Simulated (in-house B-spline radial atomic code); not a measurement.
# Bk3+: [Ar] 3d10 4s2 (4p1/2)1 (4p3/2)4 4d10 4f14 5s2 5p6 5d10 5f9 6s2 6p6 (with a hole in an inner shell)

Computed with an all-electron radial atomic-structure program (B-spline basis): Dirac-Hartree-Fock, average of the jj configuration, Fermi nucleus of rms radius 5.81532 fm.

Effective charges: Z_r = [3n² - l(l+1)]/(2<r>) from the radius, Z_e = n√(-2ε) from the energy, and Slater's rules. Values are occupation-weighted means over j. An effective charge above Z reflects the relativistic contraction of the inner shells.

```csv
shell,electrons,ε (eV),<r> (bohr),Z_r,Z_e,Slater
1s,2,-132640,0.0126,119.03,98.74,96.70
2s,2,-25540,0.052,115.39,86.65,92.85
2p,6,-21317,0.04909,101.86,79.16,92.85
3s,2,-6691,0.1356,99.57,66.53,85.75
3p,6,-5498.6,0.1401,89.25,60.31,85.75
3d,10,-4339.1,0.1295,81.09,53.57,75.85
4s,2,-1835.4,0.2928,81.98,46.46,69.60
4p,5,-1396.9,0.3193,72.04,40.53,69.60
4d,10,-1000.1,0.3272,64.17,34.29,58.85
4f,14,-580.95,0.3182,56.56,26.14,47.45
5s,2,-459.33,0.6009,62.40,29.05,40.20
5p,6,-326.38,0.6707,54.42,24.49,40.20
5d,10,-173.99,0.7817,44.13,17.88,26.85
6s,2,-94.084,1.326,40.72,15.78,12.60
6p,6,-58.428,1.603,33.07,12.43,12.60
5f,9,-40.968,1.106,28.47,8.68,17.20
```

The least bound orbital is 5f7/2 at -40.25 eV, while the most diffuse is 6p3/2 (<r> = 1.677 bohr against 1.118 bohr): energy order and size order differ. The part-filled 4p shell lies below the filled 6p shell in orbital energy.

For the 1s electron the small component carries 14.4 % of the norm, the zero-frequency Breit interaction raises the level by 614.3 eV, self-energy by 435.9 eV, and vacuum polarisation lowers it by 117.9 eV.

Time and hardware: the run behind this took 3 s of wall time on one thread (processor not recorded).
